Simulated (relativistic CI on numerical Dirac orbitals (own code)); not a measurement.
# Energy levels of Pu XCIII

Computed by Dirac-Coulomb-Breit CI, orbitals from a KLI potential per configuration, QED by a radiative potential, unscaled Slater integrals (own radial code, finite nucleus).

CI space: 1s2, 1s 2s, 1s 2p, 1s 3s, 1s 3p, 1s 3d, 1s 4s, 1s 4p, 1s 4d, 1s 4f, 1s 5s, 1s 5p, 1s 5d, 1s 5f, 1s 5g, 1s 6s, 1s 6p, 1s 6d, 2s2. Levels of other configurations are missing.

```tsv
No.	Configuration	Term	J	E (10³ cm⁻¹)	%	Next component (%)	Landé g	jj configuration (%)
1	1s2	1S	0	0	100			closed (100)
2	1s 2s	3S	1	814135	100		1.776	1s 2s (100)
3	1s 2p	3P°	1	815314	67	33 1P°	1.108	1s 2p1/2 (100)
4	1s 2p	3P°	0	816299	100			1s 2p1/2 (100)
5	1s 2s	1S	0	816331	100			1s 2s (100)
6	1s 2p	3P°	2	854510	100		1.363	1s 2p3/2 (100)
7	1s 2p	1P°	1	855040	67	33 3P°	1.178	1s 2p3/2 (100)
8	1s 3s	3S	1	977456	100		1.802	1s 3s (100)
9	1s 3p	3P°	1	977749	67	33 1P°	1.135	1s 3p1/2 (100)
10	1s 3p	3P°	0	977999	100			1s 3p1/2 (100)
11	1s 3s	1S	0	978036	100			1s 3s (100)
12	1s 3p	3P°	2	989443	100		1.389	1s 3p3/2 (100)
13	1s 3d	3D	2	989508	60	40 1D	0.988	1s 3d3/2 (100)
14	1s 3d	3D	1	989580	100		0.554	1s 3d3/2 (100)
15	1s 3p	1P°	1	989610	67	33 3P°	1.221	1s 3p3/2 (100)
16	1s 3d	3D	3	992455	100		1.252	1s 3d5/2 (100)
17	1s 3d	1D	2	992499	60	40 3D	1.096	1s 3d5/2 (100)
18	1s 4s	3S	1	1032695	100		1.811	1s 4s (100)
19	1s 4p	3P°	1	1032809	67	33 1P°	1.144	1s 4p1/2 (100)
20	1s 4p	3P°	0	1032908	100			1s 4p1/2 (100)
21	1s 4s	1S	0	1032927	100			1s 4s (100)
22	1s 4p	3P°	2	1037677	100		1.399	1s 4p3/2 (100)
23	1s 4d	3D	2	1037706	60	40 1D	0.998	1s 4d3/2 (100)
24	1s 4d	3D	1	1037736	100		0.569	1s 4d3/2 (100)
25	1s 4p	1P°	1	1037749	67	33 3P°	1.236	1s 4p3/2 (100)
26	1s 4d	3D	3	1038961	100		1.261	1s 4d5/2 (100)
27	1s 4f	3F°	3	1038961	57	43 1F°	0.975	1s 4f5/2 (100)
28	1s 4f	3F°	2	1038974	100		0.709	1s 4f5/2 (100)
29	1s 4d	1D	2	1038981	60	40 3D	1.110	1s 4d5/2 (100)
30	1s 4f	3F°	4	1039555	100		1.192	1s 4f7/2 (100)
31	1s 4f	1F°	3	1039564	57	43 3F°	1.065	1s 4f7/2 (100)
32	1s 5s	3S	1	1057510	100		1.815	1s 5s (100)
33	1s 5p	3P°	1	1057566	67	33 1P°	1.148	1s 5p1/2 (100)
34	1s 5p	3P°	0	1057615	100			1s 5p1/2 (100)
35	1s 5s	1S	0	1057625	100			1s 5s (100)
36	1s 5p	3P°	2	1060026	100		1.403	1s 5p3/2 (100)
37	1s 5d	3D	2	1060041	60	40 1D	1.002	1s 5d3/2 (100)
38	1s 5d	3D	1	1060056	100		0.577	1s 5d3/2 (100)
39	1s 5p	1P°	1	1060062	67	33 3P°	1.243	1s 5p3/2 (100)
40	1s 5d	3D	3	1060684	100		1.266	1s 5d5/2 (100)
41	1s 5f	3F°	3	1060684	57	43 1F°	0.979	1s 5f5/2 (100)
42	1s 5f	3F°	2	1060691	100		0.715	1s 5f5/2 (100)
43	1s 5d	1D	2	1060694	60	40 3D	1.116	1s 5d5/2 (100)
44	1s 5g	3G	4	1060990	55	45 1G	0.974	1s 5g7/2 (100)
45	1s 5f	3F°	4	1060990	100		1.197	1s 5f7/2 (100)
46	1s 5g	3G	3	1060993	100		0.784	1s 5g7/2 (100)
47	1s 5f	1F°	3	1060994	57	43 3F°	1.070	1s 5f7/2 (100)
48	1s 5g	3G	5	1061169	100		1.156	1s 5g9/2 (100)
49	1s 5g	1G	4	1061172	55	45 3G	1.048	1s 5g9/2 (100)
50	1s 6s	3S	1	1070692	100		1.817	1s 6s (100)
51	1s 6p	3P°	1	1070723	67	33 1P°	1.150	1s 6p1/2 (100)
52	1s 6p	3P°	0	1070751	100			1s 6p1/2 (100)
53	1s 6s	1S	0	1070757	100			1s 6s (100)
54	1s 6p	3P°	2	1072131	100		1.405	1s 6p3/2 (100)
55	1s 6d	3D	2	1072140	60	40 1D	1.004	1s 6d3/2 (100)
56	1s 6d	3D	1	1072149	100		0.580	1s 6d3/2 (100)
57	1s 6p	1P°	1	1072152	67	33 3P°	1.247	1s 6p3/2 (100)
58	1s 6d	3D	3	1072512	100		1.268	1s 6d5/2 (100)
59	1s 6d	1D	2	1072518	60	40 3D	1.119	1s 6d5/2 (100)
```

Energies count from the lowest computed level; ° marks odd parity. Filled j subshells are mostly left out of the jj labels.

The mean weight of the leading LS term, summed over parents, in these 59 levels is 85 %, and that of the leading jj configuration (from the same eigenvectors) 100 %, so the LS labels are nominal.

At this charge energies of transitions that change n are usually good to better than 1 %, and those within a shell (Δn = 0) to a few per cent.

LS names give the leading component of a level, which can be under half, so a name can repeat, a term be missing and a line seem to break the LS rules.

Cost: a run of the calculation behind this needed 1.8 s on one thread (processor not recorded).
